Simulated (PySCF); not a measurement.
Al(H)3(OMe2) (C2H9AlO), SMILES COC.[AlH3] (of its parts, which are bonded in the computed structure), neutral, multiplicity 1.

Coordinates come from a PBE0-D3(BJ)/def2-SVP optimisation.

Calculation: PBE0-D3(BJ)/def2-SVP (PySCF).

Frequencies are harmonic and unscaled.

Computed vibrational spectrum:
```
mode  ν (cm⁻¹)  IR (km/mol)  Raman (Å⁴/amu)  depolarisation  moving atoms (share of kinetic energy)
----  --------  -----------  --------------  --------------  --------------------------------------
1           80          0.9             0.2            0.75                          H 85 %, C 13 %
2          103          2.1             1.0            0.73                          H 55 %, O 33 %
3          192          0.0             0.1            0.75                                  H 98 %
4          219          2.4             0.9            0.75         H 37 %, C 36 %, O 15 %, Al 12 %
5          239          1.6             0.7            0.55                   H 74 %, O 12 %, C 9 %
6          305          9.2             0.3            0.44         Al 40 %, C 28 %, H 20 %, O 11 %
7          468         29.4             1.7            0.08         O 32 %, H 30 %, C 27 %, Al 10 %
8          516         28.5            17.1            0.73                           H 85 %, O 9 %
9          521         21.5            21.4            0.75                                  H 89 %
10         767        589.9             0.8            0.54                                  H 91 %
11         772        208.3            14.5            0.74                                  H 94 %
12         779        186.4            11.1            0.75                                  H 95 %
13         964         42.9             7.2            0.39                  C 52 %, O 25 %, H 23 %
14        1121         37.7             7.7            0.75                  H 58 %, C 31 %, O 11 %
15        1161          0.8             2.5            0.75                          H 81 %, C 19 %
16        1201          4.9             0.8            0.65                  H 72 %, C 18 %, O 10 %
17        1207        110.0             0.1            0.75                  O 43 %, C 32 %, H 24 %
18        1280          5.4             4.0            0.36                  H 57 %, C 25 %, O 18 %
19        1439          5.0             2.2            0.75                                  H 90 %
20        1460          6.1            18.4            0.75                                  H 96 %
21        1462          6.8            22.6            0.63                           H 91 %, C 9 %
22        1465         14.5             8.3            0.75                                  H 96 %
23        1474         22.2             2.8            0.51                                  H 95 %
24        1491          8.6            11.5            0.75                                  H 92 %
25        1853        293.9            47.1            0.48                                  H 96 %
26        1872        315.9            40.8            0.75                                  H 95 %
27        1883         48.1           230.4            0.03                                  H 99 %
28        3047         18.8             1.8            0.75                                  H 97 %
29        3052         32.3           212.6            0.02                                  H 97 %
30        3147         29.6           109.2            0.70                          H 90 %, C 10 %
31        3152          0.1            10.6            0.75                          H 90 %, C 10 %
32        3201          0.1            31.5            0.75                          H 90 %, C 10 %
33        3201          0.5            42.0            0.62                          H 90 %, C 10 %
```
